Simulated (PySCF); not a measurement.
**A survey of ¹⁹F NMR shifts**

How the numbers were obtained: geometry: GFN2-xTB, shieldings: GIAO PBE0/pcSseg-1, in PySCF (fast rotation and ring inversion assumed for equivalent nuclei, single conformer, no relativistic terms, no solvent model).

Shieldings were converted by a linear fit to measured shifts: ¹⁹F (scatter 6.0 ppm rms, 7.0 ppm with the 5 outliers that the fit left out vs CFCl3, solution or neat liquid, with a term for F on sp3 carbon). A few per cent of atoms miss by over 2 rms, more outside the fitted compound classes.

Problem. Give the ¹⁹F shifts of `C#CC[Si@@H](Cl)/C(F)=C/[SiH3]`, `C#C[Si@@]1(Cl)[SiH2]CC[C@@H]1F`.

Solution. 
| compound | environment | δ (ppm) |
| --- | --- | --- |
| C#CC[Si@@H](Cl)/C(F)=C/[SiH3] | vinylic fluorine | -65.3 |
| C#C[Si@@]1(Cl)[SiH2]CC[C@@H]1F | fluorine on an sp3 carbon | -214.6 |

Problem. Match the shifts -63.3, -73.4, -135.7, -209.3 ppm to `FCC([SiH3])=C=S`, `F[C@@H](Cl)[C@@H]1CCO1`, `C=C(O[SiH2]O)C(F)(F)F`, `Cc1ccc(C(F)(F)F)cc1`.

Solution. -63.3: Cc1ccc(C(F)(F)F)cc1 (fluorine of a CF3 group); -73.4: C=C(O[SiH2]O)C(F)(F)F (fluorine of a CF3 group); -135.7: F[C@@H](Cl)[C@@H]1CCO1 (fluorine on an sp3 carbon); -209.3: FCC([SiH3])=C=S (fluorine on an sp3 carbon).

Time and hardware: 6 timed runs behind this (PBE0/pcSseg-1 NMR shielding; inputs of 11 to 18 atoms) needed 7.7 s to 2.8 min of wall time each (median 73 s), on one thread of various AMD EPYC, Arm Neoverse and Intel Xeon processors. The hosts were shared, so the times are rough.
